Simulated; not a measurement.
The numbers below are computed, except where a source is named.
All-electron atom: Cm26+ in [Xe] 4f14 5d2. Code: a radial shooting solver on a logarithmic mesh with Libxc functionals. Model: Dirac Kohn-Sham, relativistic LDA (MacDonald-Vosko exchange, VWN5 correlation), spin-unpolarised, spherical densities, finite nucleus; open shells fill j = l - 1/2 first; Fermi nuclear charge, rms radius 5.8153 fm.

Unscreened Slater integrals over Kohn-Sham orbitals (hartree). Large and small components are both included. Empty in this configuration: 5d5/2.

\begin{tabular}{lr}
integral & value \\ \hline
F0(5d3/2,5d3/2) & 1.2975 \\
F2(5d3/2,5d3/2) & 0.68803 \\
F0(5d3/2,5p3/2) & 1.3264 \\
F2(5d3/2,5p3/2) & 0.70624 \\
G1(5d3/2,5p3/2) & 0.89622 \\
G3(5d3/2,5p3/2) & 0.57364 \\
F0(5d3/2,5p1/2) & 1.3808 \\
G1(5d3/2,5p1/2) & 0.86786 \\
F0(5d3/2,5s1/2) & 1.3925 \\
G2(5d3/2,5s1/2) & 0.66581 \\
F0(5d3/2,5d5/2) & 1.2824 \\
F2(5d3/2,5d5/2) & 0.67970 \\
G2(5d3/2,5d5/2) & 0.67699 \\
G4(5d3/2,5d5/2) & 0.46908 \\
F0(5p3/2,5p3/2) & 1.3585 \\
F2(5p3/2,5p3/2) & 0.73135 \\
F0(5p3/2,5p1/2) & 1.4182 \\
G2(5p3/2,5p1/2) & 0.71446 \\
F0(5p3/2,5s1/2) & 1.4312 \\
G1(5p3/2,5s1/2) & 0.91534 \\
F0(5p3/2,5d5/2) & 1.3100 \\
F2(5p3/2,5d5/2) & 0.69536 \\
G1(5p3/2,5d5/2) & 0.88009 \\
G3(5p3/2,5d5/2) & 0.56233 \\
F0(5p1/2,5p1/2) & 1.4923 \\
F0(5p1/2,5s1/2) & 1.5081 \\
G1(5p1/2,5s1/2) & 1.0412 \\
F0(5p1/2,5d5/2) & 1.3612 \\
G3(5p1/2,5d5/2) & 0.52567 \\
F0(5s1/2,5s1/2) & 1.5248 \\
F0(5s1/2,5d5/2) & 1.3723 \\
G2(5s1/2,5d5/2) & 0.62926 \\
F0(5d5/2,5d5/2) & 1.2680 \\
F2(5d5/2,5d5/2) & 0.67301 \\
F4(5d5/2,5d5/2) & 0.46622 \\
\end{tabular}

Cost: the calculation behind this took 0.16 s on one thread (processor not recorded).
